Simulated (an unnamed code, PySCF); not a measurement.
C$_{3}$H$_{10}$Cl$_{2}$GaN (SMILES CNC.[CH3][Ga]([Cl])[Cl]), singlet, geometry from GFN2-xTB (such geometries of metal compounds can be far from the true shape). Base run: PySCF with CASSCF(2,2)/STO-3G.

Here is a job for PySCF.
```python
from pyscf import gto, scf, mcscf
import numpy

mol = gto.Mole()
mol.atom = '''
    Ga    0.222235    0.542913   -0.124231
    Cl    0.657424    0.053812   -2.139619
    Cl    1.627065   -0.130258    1.304373
    C    -0.745050    2.301665    0.218289
    H    -0.947780    2.455461    1.278812
    H    -1.684919    2.356761   -0.334338
    H    -0.119803    3.131491   -0.121129
    C    -2.080048   -0.815021    1.490264
    N    -1.401682   -1.003819    0.212411
    C    -0.872552   -2.358098    0.074427
    H    -2.878059   -1.550154    1.638534
    H    -1.347452   -0.916255    2.292096
    H    -2.502745    0.188871    1.532482
    H    -2.075355   -0.850865   -0.539624
    H    -1.661363   -3.112329    0.159966
    H    -0.128453   -2.525490    0.854215
    H    -0.381978   -2.452768   -0.895417
'''
mol.basis = 'sto-3g'
mol.charge = 0
mol.spin = 0
mol.verbose = 4
mol.build()

mf = scf.RHF(mol)
mf.kernel()
mc = mcscf.CASSCF(mf, 2, 2)
mc.fix_spin_(ss=0.0)
mc.kernel()
occ = numpy.linalg.eigvalsh(mc.fcisolver.make_rdm1(mc.ci, mc.ncas, mc.nelecas))[::-1]
ss = mc.fcisolver.spin_square(mc.ci, mc.ncas, mc.nelecas)[0]
print('natural occupations', occ.round(4), ' <S^2>', round(ss, 4))
```

Programs used: unnamed code, PySCF; a row that names a program was run with it.

Variants of this job, named by their change:

| change | ΔE vs base (mEh) | natural occupations | <S^2> of the state | outcome |
|---|---|---|---|---|
| base | 0.000 | 1.98 0.02 | 0.00 | converged |
| code = unnamed; correction = SC-NEVPT2, all electrons | -250.0 | - | - | converged |
| active space = 6 electrons, 6 orbitals | - | - | - | not converged |
| code = unnamed | -1.930 | - | - | converged |
| orbitals = fixed (CASCI) | (withheld) | 2.00 0.00 | 0.00 | converged |
| solver = newton | 0.000 | 1.98 0.02 | 0.00 | converged |
| active space = 6 electrons, 4 orbitals | 6.353 | 2.00 2.00 1.99 0.01 | 0.00 | converged |
| correction = SC-NEVPT2 | -250.5 | 1.98 0.02 | 0.00 | converged |
| orbitals = fixed (CASCI); correction = SC-NEVPT2 | -247.2 | 2.00 0.00 | 0.00 | converged |
| start = MP2 natural orbitals | 0.000 | 1.98 0.02 | 0.00 | converged |
| active space = 8 electrons, 9 orbitals | - | - | - | not converged |

### Question
One entry is withheld; supply it.

### Answer

- orbitals = fixed (CASCI), ΔE vs base (mEh): 13.222

Active orbitals are taken around the Fermi level unless the row says otherwise; CASSCF can end in different local minima, and two programs can end on different orbitals. Here the unnamed code ends on a lower CASSCF(2,2) solution than the base run, and the run with 6 electrons in 4 orbitals ends on a higher local solution: at its lowest it could not lie above CASSCF(2,2). State-averaged rows give the lowest state.
